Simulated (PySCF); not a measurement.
**The third ionisation energy along the 6p block**

Calculated with PySCF 2.14 from differences of total energies of unrestricted determinants, without spin-orbit coupling. Values in eV. The last column holds reference values (NIST; (s) semi-empirical, (t) theoretical, else measured). Unmarked ones compare directly (S terms, centres of terms, or small fine structure); those marked * lie between the lowest fine-structure levels and include a spin-orbit shift.

```csv
element,configurations,LDA,PBE0,MP2 (valence),SCS-MP2 (valence),CCSD (valence),CCSD(T) (valence),reference
"Tl (aug-cc-pVQZ-PP with ECP60MDF, ECP)",[Xe] 4f14 5d10 6s1 → [Xe] 4f14 5d10,30.765,29.959,n/a,n/a,n/a,n/a,29.852
"Pb (aug-cc-pVQZ-PP with ECP60MDF, ECP)",[Xe] 4f14 5d10 6s2 → [Xe] 4f14 5d10 6s1,32.606,31.752,30.358,30.477,30.532,30.532,31.937
"Bi (aug-cc-pVQZ-PP with ECP60MDF, ECP)",[Xe] 4f14 5d10 6s2 6p1 → [Xe] 4f14 5d10 6s2,23.882,23.664,23.279,23.271,23.327,23.338,25.571 *
"Po (aug-cc-pVQZ-PP with ECP60MDF, ECP)",[Xe] 4f14 5d10 6s2 6p2 → [Xe] 4f14 5d10 6s2 6p1,26.360,26.182,25.919,25.861,25.951,25.967,27.3 ± 0.7 (s) *
"At (aug-cc-pVQZ-PP with ECP60MDF, ECP)",[Xe] 4f14 5d10 6s2 6p3 → [Xe] 4f14 5d10 6s2 6p2,28.842,28.738,28.637,28.523,28.642,28.663,26.58 ± 0.05 (s) *
"Rn (aug-cc-pVQZ-PP with ECP60MDF, ECP)",[Xe] 4f14 5d10 6s2 6p4 → [Xe] 4f14 5d10 6s2 6p3,29.038,28.673,28.272,28.360,28.407,28.434,29.4 ± 1 (s) *
```

For Po, At, Rn a determinant mixes LS terms or the coupling is close to jj, so these rows are model values.

"Valence" correlates the outer s and p shells and, in groups 3 to 12 and the f block, the outer d or f shell, open or full, or the next shell where the ion has no valence electron left; the wider scheme adds the next inner shell.
